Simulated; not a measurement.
## One elementary step

Start structure (GeH$_{4}$, singlet), relaxed at PBE0-D4/def2-TZVP:

```
atom    x (Å)    y (Å)    z (Å)
 Ge1  -0.3731  -0.3366   0.8348
  H2   0.5907  -0.9019  -0.7571
  H3   0.5351  -0.1386  -0.9528
  H4  -1.3711   0.4805  -0.0909
  H5   0.6183   0.8966   0.9659
```

The step: GeH₂ + H₂ → GeH₂ + H₂; bonds formed: Ge1–H2, H3–H4; bonds broken: Ge1–H4, H2–H3. Basis: def2-TZVPP and def2-QZVPP; cores frozen in the correlated methods. Filled d shells of the heavier atoms are correlated. The def2 sets are not built for correlating such inner shells, so the correlated values are less sure here. Extrapolation: Hartree–Fock as exp(−7.88 √X), correlation as X^−2.97. Energies below are by CCSD(T) at an estimated basis limit (MP2 extrapolated from triple and quadruple zeta, plus CCSD(T) − MP2 in triple zeta).

(1) What are the electronic barrier and the energy of the step, from the start structure to the end structure? (Judge from chemistry; the value comes from the calculation.)

T1 diagnostic: at most 0.014.

Answers

(1) By the calculation: Barrier 49.5 kJ/mol; step energy 0.0 kJ/mol (both ends alike: a degenerate step); reverse barrier, their difference, 49.5 kJ/mol. Barrier and step energy count from the start structure, the reverse barrier from the end structure.

The saddle point: One imaginary mode of 1350i cm⁻¹.
```json
{"pair": "Ge1–H2", "start (Å)": "1.94", "saddle (Å)": "1.70", "end (Å)": "1.59"}
{"pair": "H3–H4", "start (Å)": "2.18", "saddle (Å)": "1.10", "end (Å)": "0.79"}
{"pair": "Ge1–H4", "start (Å)": "1.59", "saddle (Å)": "1.70", "end (Å)": "1.94"}
{"pair": "H2–H3", "start (Å)": "0.79", "saddle (Å)": "1.10", "end (Å)": "2.18"}
```

Zero-point energy (harmonic, PBE0-D4): ZPE is 71.5 kJ/mol at the start and 67.3 kJ/mol at the saddle, so the barrier goes from 49.5 to 45.4 kJ/mol.

First-order rate constant out of the start structure at 298 K by transition-state theory, with harmonic vibrational free energies alone and no tunnelling: ΔA‡ = 46.1 kJ/mol, so k = (kB T/h) exp(−ΔA‡/kB T) ≈ 10^5 s⁻¹ (an order of magnitude at best: rotation, the number of equivalent paths and anharmonicity are left out).

For scale, one of the runs: CCSD(T)/def2-TZVPP, 104 basis functions, launched by `dft run in.yaml --threads 2 --pin off --events-out ev --progress --plain --max-ram 4352MiB`. Hardware: 2 CPU threads of an Arm Neoverse V1, shared host. Wall time about 3.2 s.
